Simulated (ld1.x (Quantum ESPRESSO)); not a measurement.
# protactinium: TM pseudisation with PBE, scalar-relativistic reference atom.

ld1.x (Quantum ESPRESSO) 7.5 was run on this input:

```
&input
   title='Pa', zed=91., rel=1, dft='PBE', iswitch=3,
   config='[Rn] 5f2 6d2 7s1 7p0',
   nld=4, rlderiv=4.30, eminld=-4.0, emaxld=5.0, deld=0.02
 /
 &inputp
   pseudotype=2, tm=.true., lloc=-1, rcloc=2.50,
   nlcc=.false.,
   file_pseudopw='Pa.UPF', file_wfcaegen='ae.wfc', file_wfcncgen='nc.wfc', file_beta='beta', file_chi='chi'
 /
4
7S  1  0   1.00   0.00  3.50  3.50  0.0
6P  2  1   6.00   0.00  1.80  1.80  0.0
6D  3  2   2.00   0.00  3.95  3.95  0.0
5F  4  3   2.00   0.00  1.05  1.05  0.0
 &test
   configts(1)='5f2 6p6 6d2 7s1 7p0'
 /
```

Command:

```bash
ld1.x < Pa.in > Pa.out
```

Resulting log (shortened: banner, matrices, multipoles, cross overlaps and the repeated all-electron block are left out):

```
Program LD1 v.7.5
     --------------------------- All-electron run ----------------------------

     Pa
     scalar relativistic calculation

     atomic number is 91.00
     dft =PBE   lsd =0 sic =0 latt =0  beta=0.20 tr2=1.0E-14
     Exchange-correlation= PBE
                           (   1   4   3   4   0   0   0)
     mesh =1291 r(mesh) = 100.90107 a.u. xmin = -7.00 dx = 0.01250
     1 Ry =  13.60569312 eV, c = 137.03599908

     n l     nl                  e(Ry)          e(Ha)          e(eV)
     1 0     1S 1( 2.00)     -8309.3126     -4154.6563   -113053.9575
     2 0     2S 1( 2.00)     -1547.0501      -773.5251    -21048.6889
     2 1     2P 1( 6.00)     -1289.1572      -644.5786    -17539.8778
     3 0     3S 1( 2.00)      -389.0364      -194.5182     -5293.1096
     3 1     3P 1( 6.00)      -317.2817      -158.6409     -4316.8380
     4 0     4S 1( 2.00)       -98.3425       -49.1713     -1338.0184
     4 1     4P 1( 6.00)       -74.9060       -37.4530     -1019.1483
     3 2     3D 1(10.00)      -254.1969      -127.0985     -3458.5255
     5 0     5S 1( 2.00)       -21.5992       -10.7996      -293.8721
     5 1     5P 1( 6.00)       -14.4157        -7.2078      -196.1350
     4 2     4D 1(10.00)       -51.0265       -25.5133      -694.2511
     6 0     6S 1( 2.00)        -3.2951        -1.6475       -44.8319
     5 2     5D 1(10.00)        -6.7843        -3.3922       -92.3053
     4 3     4F 1(14.00)       -25.5851       -12.7926      -348.1033
     6 1     6P 1( 6.00)        -1.5903        -0.7952       -21.6373
     5 3     5F 1( 2.00)        -0.1161        -0.0581        -1.5802
     6 2     6D 1( 2.00)        -0.1410        -0.0705        -1.9179
     7 0     7S 1( 1.00)        -0.2823        -0.1411        -3.8402
     7 1     7P 1( 0.00)        -0.0763        -0.0382        -1.0388

     final scf error:  6.2E-15 reached in  31 iterations

     Etot =  -54411.695862 Ry,  -27205.847931 Ha, -740308.836199 eV

     Ekin =   63786.698993 Ry,   31893.349497 Ha,  867862.251833 eV
     Encl = -137570.380118 Ry,  -68785.190059 Ha,-1871740.374703 eV
     Eh   =   20297.416077 Ry,   10148.708039 Ha,  276160.414334 eV
     Exc  =    -925.430814 Ry,    -462.715407 Ha,  -12591.127663 eV

     normalization and overlap integrals

     s(1S/1S) =  1.000000  <r> =   0.0139  <r2> =    0.0003  r(max) =   0.0082
     s(2S/2S) =  1.000000  <r> =   0.0582  <r2> =    0.0040  r(max) =   0.0492
     s(2P/2P) =  1.000000  <r> =   0.0541  <r2> =    0.0036  r(max) =   0.0419
     s(3S/3S) =  1.000000  <r> =   0.1502  <r2> =    0.0258  r(max) =   0.1390
     s(3P/3P) =  1.000000  <r> =   0.1543  <r2> =    0.0276  r(max) =   0.1407
     s(4S/4S) =  1.000000  <r> =   0.3258  <r2> =    0.1197  r(max) =   0.3093
     s(4P/4P) =  1.000000  <r> =   0.3506  <r2> =    0.1395  r(max) =   0.3293
     s(3D/3D) =  1.000000  <r> =   0.1403  <r2> =    0.0230  r(max) =   0.1152
     s(5S/5S) =  1.000000  <r> =   0.6818  <r2> =    0.5194  r(max) =   0.6467
     s(5P/5P) =  1.000000  <r> =   0.7680  <r2> =    0.6616  r(max) =   0.7147
     s(4D/4D) =  1.000000  <r> =   0.3642  <r2> =    0.1526  r(max) =   0.3334
     s(6S/6S) =  1.000000  <r> =   1.5107  <r2> =    2.5494  r(max) =   1.3863
     s(5D/5D) =  1.000000  <r> =   0.9064  <r2> =    0.9333  r(max) =   0.8201
     s(4F/4F) =  1.000000  <r> =   0.3622  <r2> =    0.1539  r(max) =   0.2906
     s(6P/6P) =  1.000000  <r> =   1.8705  <r2> =    3.9424  r(max) =   1.6514
     s(5F/5F) =  1.000000  <r> =   1.6472  <r2> =    3.5803  r(max) =   1.1070
     s(6D/6D) =  1.000000  <r> =   3.4874  <r2> =   14.7925  r(max) =   2.4946
     s(7S/7S) =  1.000000  <r> =   4.2295  <r2> =   20.2875  r(max) =   3.5846
     s(7P/7P) =  1.000000  <r> =   6.4848  <r2> =   48.4924  r(max) =   5.2155

     ------------------------ End of All-electron run ------------------------

     --------------------- Generating NC pseudopotential ---------------------

      Generating local potential from pseudized AE potential:
      Matching radius rcloc =   2.5000

      Local pseudo, rcloc= 2.495 Estimated cut-off energy=     4.06 Ry

      Wfc   7S  rcut= 3.540  Using Troullier-Martins method

      Wfc   6P  rcut= 1.802  Using Troullier-Martins method

      Wfc   6D  rcut= 3.912  Using Troullier-Martins method

      Wfc   5F  rcut= 1.040  Using Troullier-Martins method

     ------------------- End of pseudopotential generation -------------------

     Computing logarithmic derivative in   4.29697
     Computing logarithmic derivative in   4.29697
     Computing the partial wave expansion
     R is outside the sphere for l=    0 j= 0.00
     R is outside the sphere for l=    1 j= 0.00
     R is outside the sphere for l=    2 j= 0.00
     R is outside the sphere for l=    3 j= 0.00

     ---------------------- Testing the pseudopotential ----------------------

     Pa
     scalar relativistic calculation

     atomic number is 91.00   valence charge is 11.00
     dft =PBE   lsd =0 sic =0 latt =0  beta=0.20 tr2=1.0E-14
     mesh =1291 r(mesh) = 100.90107 xmin = -7.00 dx = 0.01250

     n l     nl             e AE (Ry)        e PS (Ry)    De AE-PS (Ry)
     4 3     5F   1( 2.00)       -0.11614       -0.11583       -0.00031
     2 1     6P   1( 6.00)       -1.59031       -1.59033        0.00001
     3 2     6D   1( 2.00)       -0.14096       -0.14096        0.00000
     1 0     7S   1( 1.00)       -0.28225       -0.28225        0.00000
     3 1     7P   1( 0.00)       -0.07635       -0.07601       -0.00034

     eps = 6.0E-15  iter = 29

     Etot =  -54411.695862 Ry,  -27205.847931 Ha, -740308.836199 eV
     Etotps =   -56.308568 Ry,     -28.154284 Ha,    -766.117094 eV

     Ekin =      32.052575 Ry,      16.026288 Ha,     436.097501 eV
     Encl =    -121.534991 Ry,     -60.767495 Ha,   -1653.567785 eV
     Ehrt =      48.332095 Ry,      24.166047 Ha,     657.591650 eV
     Ecxc =      -7.942239 Ry,      -3.971120 Ha,    -108.059672 eV
     Epseu=      -7.216008 Ry,      -3.608004 Ha,     -98.178789 eV

     ---------------------- End of pseudopotential test ----------------------
```

Note: ghost state, extra bound levels that the all-electron valence spectrum of the same l lacks: s at -52.0 eV. A true bound ghost makes a file unfit for plane-wave use.

Generation and configuration tests took about 3.6 s on one core of a shared server CPU.
